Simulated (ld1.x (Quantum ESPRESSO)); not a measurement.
# Ge (Z = 32): ultrasoft pseudisation with PBE, non-relativistic reference atom.

```
Element                 : Ge (Z = 32)
Generator               : ld1.x (Quantum ESPRESSO) 7.5
Type                    : ultrasoft
Functional              : PBE
Relativity              : non-relativistic
Frozen core             : [Ar]
Valence charge          : 14
Reference configuration : 3d10 4s2 4p2
Partial waves           : 4s (bound): rcut 1.20, rcutus 1.55 bohr; 4s channel at 0.2 Ry: rcut 1.20, rcutus 1.55 bohr; 4p (bound): rcut 2.20, rcutus 2.55 bohr; 4p channel at 4.15 Ry: rcut 2.20, rcutus 2.55 bohr; 3d (bound): rcut 1.15, rcutus 1.25 bohr; 3d channel at 3.1 Ry: rcut 1.15, rcutus 1.25 bohr
Local potential         : all-electron potential smoothed inside 1.70 bohr (lloc = -1)
Core correction         : none
Augmentation charge     : PSQ, radius 0.85 bohr
```

All-electron outer shells of the reference configuration (PBE, non-relativistic, ld1.x):

```tsv
shell	level (eV)	outermost node (bohr)	outermost maximum (bohr)
3p	-114.37	0.23	0.55
3d	-30.15	–	0.50
4s	-11.40	0.78	1.77
4p	-3.93	0.83	2.22
```

Calculated quality:

| Item | Value |
| --- | --- |
| Cutoffs needed | 90 Ry and 140 Ry (the cutoffs (Ry, on a coarse ladder) from which the occupation-weighted sum of valence levels, in a spherical-Bessel basis at the reference potential, stays within 10 and 1 mRy of its value at 400 Ry) |
| Ghost test | no extra level below or beside the all-electron valence levels (s, p, d, f tested) (spherical-Bessel basis up to 400 Ry, 20 bohr box) |
| Largest excitation error | -144 meV (all-electron minus pseudo) for 3d10 4s2 4p0, out of 7 test configurations |
| Lowest eigenvalue of the overlap operator | 0.52 (s channel) |
| Density cutoff estimated by the generator | 641 Ry |

Generation and tests took about 2.9 s on one core of a shared server CPU.
